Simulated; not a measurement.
All-electron atom: the sulfur ion S5+ in [Ne] 3s1 (the NIST ground configuration).

All-electron calculation, non-relativistic Kohn-Sham, TPSS, spin-polarised, spherical densities, point nucleus; open shells are filled with parallel spins first; meta-GGA in the generalised Kohn-Sham scheme. Program: a radial shooting solver on a logarithmic mesh with Libxc functionals.

Energy parts (eV):
| part | energy |
|---|---|
| total | -10645.865 |
| kinetic | 10635.488 |
| electron-nucleus | -24424.198 |
| Hartree | 3784.651 |
| exchange-correlation | -641.807 |

Orbitals (lengths in bohr, moments of r in powers of bohr):
orbital  occ.  eigenvalue (eV)    <r^2>
1s up       1        -2489.544  0.01269
1s down     1        -2489.247  0.01269
2s up       1        -291.9568   0.2702
2s down     1        -291.4801   0.2695
2p up       3        -237.2342   0.2396
2p down     3        -236.7900   0.2386
3s up       1         -81.6065    2.279
3s down     0         -77.8155    2.240

The highest occupied level is 3s up at -81.606 eV. Summed over all electrons, <r^2> = 4.279 bohr^2, which gives a Langevin (diamagnetic) susceptibility term of -3.39 x 10^-6 cm^3/mol. The density falls to 0.001 e/bohr^3 at r = 2.53 bohr. The electron density at the nucleus is 2672 e/bohr^3. Spin moment in Bohr magnetons: 1. The spin density at the nucleus is 14.02 e/bohr^3 (1s 0.27, 2s -0.03, 3s 13.78), a Fermi contact field of 735 T.

Run time: the run behind this took 0.11 s of wall time on one thread (processor not recorded).
